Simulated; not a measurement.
The mendelevium ion Md+, configuration [Xe] 4f14 5d10 5f13 6s1 6p6 7s2 (not the ground configuration). Calculated with a radial shooting solver on a logarithmic mesh with Libxc functionals: scalar-relativistic Kohn-Sham, PBE, spin-unpolarised, spherical densities, point nucleus.

Radial electron density D(r) = 4 pi r^2 rho(r):

r (bohr),D(r) (e/bohr)
0.0007957,28.79
0.0009338,34.71
0.001096,41.63
0.001276,49.21
0.001497,58.30
0.001757,68.51
0.002062,79.74
0.0024,91.19
0.002816,103.7
0.003305,116.2
0.003879,128.0
0.004515,137.8
0.005299,145.7
0.006218,150.3
0.007297,151.0
0.008495,148.3
0.009969,142.5
0.0117,135.7
0.01373,130.9
0.01598,131.1
0.01876,138.8
0.02201,154.5
0.02583,175.1
0.03007,193.5
0.03529,204.0
0.04141,200.4
0.04859,184.8
0.05657,168.3
0.06639,161.9
0.0779,172.9
0.09142,192.3
0.1064,200.2
0.1249,184.3
0.1466,152.5
0.172,130.8
0.2002,133.8
0.235,148.1
0.2757,145.5
0.3236,115.9
0.3767,80.46
0.4421,57.98
0.5188,53.66
0.6088,53.62
0.7087,47.98
0.8317,37.34
0.976,27.20
1.145,19.77
1.333,14.44
1.565,9.732
1.836,5.952
2.155,3.394
2.509,2.015
2.944,1.260
3.455,0.8129
4.054,0.4762
4.72,0.2404
5.539,0.09257
6.5,0.02664
7.627,0.005417
8.879,0.0008263

D(r) has 5 maxima, at r = 0.00696, 0.0367, 0.105, 0.251, 0.571 bohr, and minima at 0.0148, 0.0648, 0.182, 0.511 bohr, inside which lie 1.81, 10.66, 30.34, 63.37 electrons.

The run behind this took 0.37 s on one thread of Intel Xeon Platinum 8259CL. The host was shared with other jobs.
